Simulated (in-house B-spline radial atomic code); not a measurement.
Configurations of Lr IV (Lr3+), with energies counted from [Rn] 5f14. All numbers are computed (Dirac-Hartree-Fock, average of configuration; Fermi nucleus of rms radius 5.94651 fm) with an all-electron radial atomic-structure program (B-spline basis), not measured. Energies include first-order Breit, QED and recoil terms.

Occupations are held fixed; configurations that lie above the ionisation limit could autoionise.

```json
{"configuration": "[Rn] 5f13 6d1", "E - E(ref) (eV)": "13.139", "highest orbital": "6d5/2", "its <r> (bohr)": "2.231"}
{"configuration": "[Rn] 5f13 8p1", "E - E(ref) (eV)": "30.129", "highest orbital": "8p3/2", "its <r> (bohr)": "6.56"}
{"configuration": "[Rn] 5f13 5g1", "E - E(ref) (eV)": "34", "highest orbital": "5g7/2", "its <r> (bohr)": "6.841"}
{"configuration": "[Xe] 4f14 5d10 5f14 6s2 6p5 6f1", "E - E(ref) (eV)": "49.924", "highest orbital": "6f7/2", "its <r> (bohr)": "4.615"}
{"configuration": "[Xe] 4f14 5d10 5f14 6s2 6p5 8f1", "E - E(ref) (eV)": "57.392", "highest orbital": "8f7/2", "its <r> (bohr)": "12.23"}
{"configuration": "[Xe] 4f14 5d10 5f14 6s2 6p5 7g1", "E - E(ref) (eV)": "58.905", "highest orbital": "7g7/2", "its <r> (bohr)": "15.79"}
{"configuration": "[Xe] 4f14 5d9 5f14 6s2 6p6 6f1", "E - E(ref) (eV)": "187.83", "highest orbital": "6f7/2", "its <r> (bohr)": "4.582"}
{"configuration": "[Xe] 4f14 5d9 5f14 6s2 6p6 7g1", "E - E(ref) (eV)": "196.86", "highest orbital": "7g7/2", "its <r> (bohr)": "15.79"}
{"configuration": "[Xe] 4f14 5d9 5f14 6s2 6p6 9g1", "E - E(ref) (eV)": "198.62", "highest orbital": "9g7/2", "its <r> (bohr)": "27.76"}
{"configuration": "[Xe] 4f13 5d10 5f14 6s2 6p6 6d1", "E - E(ref) (eV)": "670.32", "highest orbital": "6d5/2", "its <r> (bohr)": "2.22"}
{"configuration": "[Xe] 4f13 5d10 5f14 6s2 6p6 9s1", "E - E(ref) (eV)": "690.36", "highest orbital": "9s1/2", "its <r> (bohr)": "8.547"}
{"configuration": "[Xe] 4f13 5d10 5f14 5g1 6s2 6p6", "E - E(ref) (eV)": "691.27", "highest orbital": "5g7/2", "its <r> (bohr)": "6.843"}
```

(1) Order these further configurations by energy, lowest first.
A. [Xe] 4f14 5d10 5f14 6s2 6p5 10g1
B. [Rn] 5f13 8g1
C. [Xe] 4f14 5d10 5f14 6s2 6p5 10f1
D. [Xe] 4f14 5d9 5f14 6s2 6p6 7s1
E. [Xe] 4f14 5d9 5f14 6s2 6p6 8f1

(2) How far above the reference does [Xe] 4f13 5d10 5f14 6s2 6p6 8d1 lie?

(3) How far above the reference does [Xe] 4f13 5d10 5f14 6s2 6p6 7s1 lie?

(4) How far above the reference does [Xe] 4f14 5d9 5f14 6s2 6p6 7f1 lie?

(5) One of these lies 197.9 eV from the reference. Which?
A. [Xe] 4f14 5d9 5f14 6s2 6p6 8g1
B. [Xe] 4f14 5d9 5f14 6s2 6p6 8p1
C. [Rn] 5f13 10s1
D. [Xe] 4f14 5d10 5f14 6s2 6p5 8g1

## Answers

(1) B (39.312 eV), C (59.996 eV), A (61.178 eV), D (171.11 eV), E (195.33 eV).

(2) 690.88 eV; its least bound orbital is 8d5/2 with <r> = 8.41 bohr.

(3) 669.75 eV; its least bound orbital is 7s1/2 with <r> = 2.821 bohr.

(4) 192.7 eV; its least bound orbital is 7f7/2 with <r> = 8.007 bohr.

(5) A.

Cost: 25 timed runs behind this needed 1.9 to 7.8 s of wall time each (median 2.2 s), on one thread (processor not recorded).
